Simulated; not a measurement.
Reactions of C₄H₅F (`CCC#CF`).

Gas-phase electronic energies from the program, PBE0-D4/def2-TZVP geometries. CBS: MP2 limit from def2 TZ/QZ plus the TZ coupled-cluster correction, frozen cores. This one scheme is used for every species. DFT in def2-TZVPP. For Ga outer-core shells are correlated without core-valence functions, which leaves a few kJ/mol of doubt a bond. Scalar relativity is left out up to krypton. One conformer a species, not always the lowest.

```
                                                            reaction  r2SCAN-D4 (kcal/mol)  MP2/CBS(def2) (kcal/mol)
        `CCC#CF` + `C[O][AlH][SH]` → `C[CH2][Al]([SH])[O]C` + `C#CF`                  -3.2                      -3.5
                                              `CCC#CF` → `C=C/C=C\F`                 -32.9                     -27.4
`CCC#CF` + `CC(C)[O][GaH][Cl]` → `C[CH2][Ga]([Cl])[O]C(C)C` + `C#CF`                  -2.2                      -4.7
                                       `CCC#CF` + H₂ → `C#CCC` + H–F                 -35.8                     -42.2
                                   `CCC#CF` + NH₃ → `NC#CF` + ethane                  10.8                      14.1
                                                 `CCC#CF` → `CC#CCF`                 -16.6                     -16.7
```

Task: Give the CCSD(T)/CBS values in the same order. (Best estimate.)

Result: the program gave: -3.5, -30.3, -4.3, -40.9, 13.3, -16.4 kcal/mol.

Largest T1 diagnostic: 0.013, for `C#CF`.

Wall-clock times of runs on species here (2 to 20 atoms): PBE0-D4/def2-TZVPP single point (14 runs), 0.05 to 8.5 s each on 2 to 4 threads, plus one NVIDIA H100 GPU for 3 of the runs; PBE0-D4/def2-TZVP vibrational analysis (10 runs), 0.15 s to 4.5 min each on 2 to 4 threads. They ran on various AMD EPYC, Arm Neoverse and Intel Xeon processors (where recorded). Some hosts and some GPUs were shared, so the times are rough. The program was a development build.
